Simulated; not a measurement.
Reactions of ClH$_{7}$OSi$_{3}$ (`O[SiH2][SiH]([SiH3])Cl`).

Program: an electronic-structure code. Geometries: PBE0-D4/def2-TZVP. ΔE: electronic, gas phase. CCSD(T)/CBS is the MP2 limit (def2-TZVPP, def2-QZVPP) plus CCSD(T) − MP2 in def2-TZVPP, frozen cores. This one scheme is used for every species. Functionals use def2-TZVPP. Elements past krypton have def2 core potentials. For In, Se outer-core shells are correlated without core-valence functions, which leaves a few kJ/mol of doubt a bond. Scalar relativity is left out up to krypton. One conformer a species, not always the lowest.

| reaction | PBE0-D4 (eV) | PBE-D4 (eV) |
| --- | --- | --- |
| `O[SiH2][SiH]([SiH3])Cl` + `[SiH3][SeH]` → `O[SiH2][Se][SiH3]` + `[SiH3][SiH2]Cl` | -0.72 | -0.67 |
| `O[SiH2][SiH]([SiH3])Cl` + `OC=S` → `O[SiH2]OC=S` + `[SiH3][SiH2]Cl` | -0.89 | -0.79 |
| `O[SiH2][SiH]([SiH3])Cl` + `[OH][Al]([OH])[Cl]` → `[OH][Al]([Cl])[O][SiH3]` + `O[SiH2][SiH2]Cl` | -0.85 | -0.74 |
| `O[SiH2][SiH]([SiH3])Cl` + `O[SiH]1C=C1` → `O[SiH2]O[SiH]1C=C1` + `[SiH3][SiH2]Cl` | -1.11 | -1.00 |
| `O[SiH2][SiH]([SiH3])Cl` + `O[Si](O)(O)S` → `O[SiH2]S[Si](O)(O)O` + `[SiH3][SiH2]Cl` | -0.80 | -0.75 |
| `O[SiH2][SiH]([SiH3])Cl` + `[F][AlH][SH]` → `[F][Al]([SiH3])[SH]` + `O[SiH2][SiH2]Cl` | -0.03 | -0.03 |
| `O[SiH2][SiH]([SiH3])Cl` + `[OH][In]([F])[F]` → `[F][In]([F])[O][SiH3]` + `O[SiH2][SiH2]Cl` | -0.72 | -0.60 |
| `O[SiH2][SiH]([SiH3])Cl` + H₂ → `[SiH3][SiH2]Cl` + `O[SiH3]` | -0.08 | 0.00 |
| `O[SiH2][SiH]([SiH3])Cl` + `CC=[Se]` → `[SiH3]CC=[Se]` + `O[SiH2][SiH2]Cl` | 0.12 | 0.15 |
| `O[SiH2][SiH]([SiH3])Cl` + `C=N[SiH2]Cl` → `C=N[SiH]([SiH3])Cl` + `O[SiH2][SiH2]Cl` | 0.07 | 0.06 |

Task: Give the CCSD(T)/CBS values in the same order. (Best estimate.)

Result: the program gave: -0.81, -1.09, -1.04, -1.30, -0.85, -0.03, -0.94, -0.19, 0.04, 0.07 eV.

Largest T1 diagnostic: 0.018, for `[OH][In]([F])[F]`.

Wall times of runs on species here (2 to 13 atoms): PBE-D4/def2-TZVPP single point (23 runs), 0.1 to 4.9 s each on 2 to 4 threads, plus one NVIDIA H100 GPU for one of the runs; PBE0-D4/def2-TZVP vibrational analysis (17 runs), 0.15 s to 5 min each on 2 to 4 threads. They ran on various AMD EPYC, Arm Neoverse and Intel Xeon processors (where recorded). Some hosts and some GPUs were shared, so the times are rough. The program was a development build.
